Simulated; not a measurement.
Born–Oppenheimer molecular dynamics of CH5Ga (7 atoms, charge 0, multiplicity 1). It starts at the highest image of a converged band. Of that band: Neighbouring images differ by up to 2.0 eV, so the band resolves the path poorly. A vibrational analysis at the climbing image gives one clearly imaginary mode, 1282i cm⁻¹: a first-order saddle point.

Level of theory: RKS B3LYP-D4/def2-SVP.

- ensemble: NVE (velocity Verlet)
- time step: 0.5 fs
- steps asked: 200
- starting velocities drawn for: 100 K
- seed: 8681

First frame:

```xyz
7
Properties=species:S:1:pos:R:3
Ga 0.461 0.012 0.962
H 1.431 -0.537 -0.495
C -0.778 0.444 -0.391
H 0.466 -0.577 -0.757
H 0.667 -0.954 2.171
H -0.383 1.043 -1.224
H -1.863 0.569 -0.265
```

Task: What does the run give?

Result: The run went to its last step.

```
steps done                                               : 200
time covered                                             : 100 fs
mean temperature over the second half                    : 718 K
spread of the potential energy over the second half      : 7.7 meV per atom
mean potential energy of the second half above the start : -57.0 meV per atom
```

The conserved energy stayed within 0.077 meV per atom of its start (net change -0.029 meV per atom), so the integration is sound. The system heated up, since it started high on the potential surface and ran downhill. A run of 0.1 ps of so small a system gives no equilibrium averages. The orbitals stay closed-shell, which can raise the energy where a bond breaks towards radicals; this wasn't checked here.

Task: What happens to the structure?

Result: The step under study would form H2–H4 and break Ga1–H2, C3–H4. These pairs go: H2–H4 1.00 → 0.77 Å, Ga1–H2 1.83 → 5.26 Å, C3–H4 1.65 → 6.78 Å. In the last frame they stand as after the step (other bonds may differ from the relaxed reactants and products). Also parted: Ga1–H4 1.82 → 5.74 Å. It ends as CH3Ga + H2. Pairs count as bonded within 1.25 times the sum of covalent radii (0.12 Å more for H–H). The details hang on the random start.

Task: How do temperature and energy run in time?

Result: 
```json
{"time (fs)": "0.0", "T (K)": "100", "potential energy less start (eV)": "0.000", "conserved less start (meV/atom)": "0.00"}
{"time (fs)": "3.0", "T (K)": "62", "potential energy less start (eV)": "0.025", "conserved less start (meV/atom)": "0.04"}
{"time (fs)": "6.0", "T (K)": "64", "potential energy less start (eV)": "0.023", "conserved less start (meV/atom)": "0.01"}
{"time (fs)": "9.0", "T (K)": "56", "potential energy less start (eV)": "0.029", "conserved less start (meV/atom)": "0.04"}
{"time (fs)": "12.0", "T (K)": "74", "potential energy less start (eV)": "0.017", "conserved less start (meV/atom)": "0.03"}
{"time (fs)": "15.0", "T (K)": "115", "potential energy less start (eV)": "-0.010", "conserved less start (meV/atom)": "0.04"}
{"time (fs)": "18.0", "T (K)": "207", "potential energy less start (eV)": "-0.069", "conserved less start (meV/atom)": "0.03"}
{"time (fs)": "21.0", "T (K)": "384", "potential energy less start (eV)": "-0.184", "conserved less start (meV/atom)": "-0.02"}
{"time (fs)": "24.0", "T (K)": "523", "potential energy less start (eV)": "-0.273", "conserved less start (meV/atom)": "0.05"}
{"time (fs)": "27.0", "T (K)": "719", "potential energy less start (eV)": "-0.400", "conserved less start (meV/atom)": "-0.04"}
{"time (fs)": "30.0", "T (K)": "829", "potential energy less start (eV)": "-0.471", "conserved less start (meV/atom)": "-0.02"}
{"time (fs)": "33.0", "T (K)": "885", "potential energy less start (eV)": "-0.507", "conserved less start (meV/atom)": "0.02"}
{"time (fs)": "36.0", "T (K)": "895", "potential energy less start (eV)": "-0.514", "conserved less start (meV/atom)": "0.04"}
{"time (fs)": "39.0", "T (K)": "901", "potential energy less start (eV)": "-0.518", "conserved less start (meV/atom)": "-0.02"}
{"time (fs)": "42.0", "T (K)": "863", "potential energy less start (eV)": "-0.493", "conserved less start (meV/atom)": "-0.03"}
{"time (fs)": "45.0", "T (K)": "815", "potential energy less start (eV)": "-0.462", "conserved less start (meV/atom)": "0.04"}
{"time (fs)": "48.0", "T (K)": "809", "potential energy less start (eV)": "-0.458", "conserved less start (meV/atom)": "0.04"}
{"time (fs)": "51.0", "T (K)": "811", "potential energy less start (eV)": "-0.460", "conserved less start (meV/atom)": "0.01"}
{"time (fs)": "54.0", "T (K)": "820", "potential energy less start (eV)": "-0.465", "conserved less start (meV/atom)": "-0.05"}
{"time (fs)": "57.0", "T (K)": "773", "potential energy less start (eV)": "-0.435", "conserved less start (meV/atom)": "0.01"}
{"time (fs)": "60.0", "T (K)": "752", "potential energy less start (eV)": "-0.421", "conserved less start (meV/atom)": "0.05"}
{"time (fs)": "63.0", "T (K)": "741", "potential energy less start (eV)": "-0.414", "conserved less start (meV/atom)": "0.04"}
{"time (fs)": "66.0", "T (K)": "736", "potential energy less start (eV)": "-0.411", "conserved less start (meV/atom)": "-0.02"}
{"time (fs)": "69.0", "T (K)": "743", "potential energy less start (eV)": "-0.416", "conserved less start (meV/atom)": "-0.05"}
{"time (fs)": "72.0", "T (K)": "768", "potential energy less start (eV)": "-0.431", "conserved less start (meV/atom)": "0.02"}
{"time (fs)": "75.0", "T (K)": "787", "potential energy less start (eV)": "-0.444", "conserved less start (meV/atom)": "0.05"}
{"time (fs)": "78.0", "T (K)": "762", "potential energy less start (eV)": "-0.427", "conserved less start (meV/atom)": "0.02"}
{"time (fs)": "81.0", "T (K)": "719", "potential energy less start (eV)": "-0.400", "conserved less start (meV/atom)": "-0.06"}
{"time (fs)": "84.0", "T (K)": "606", "potential energy less start (eV)": "-0.327", "conserved less start (meV/atom)": "-0.03"}
{"time (fs)": "87.0", "T (K)": "538", "potential energy less start (eV)": "-0.283", "conserved less start (meV/atom)": "0.04"}
{"time (fs)": "90.0", "T (K)": "547", "potential energy less start (eV)": "-0.288", "conserved less start (meV/atom)": "0.08"}
{"time (fs)": "93.0", "T (K)": "633", "potential energy less start (eV)": "-0.344", "conserved less start (meV/atom)": "0.01"}
{"time (fs)": "96.0", "T (K)": "720", "potential energy less start (eV)": "-0.401", "conserved less start (meV/atom)": "-0.05"}
{"time (fs)": "99.0", "T (K)": "770", "potential energy less start (eV)": "-0.433", "conserved less start (meV/atom)": "-0.04"}
```

Run time: 12 min on 1 thread of Arm Neoverse N1, with other jobs on the host, peak memory 0.24 GiB.
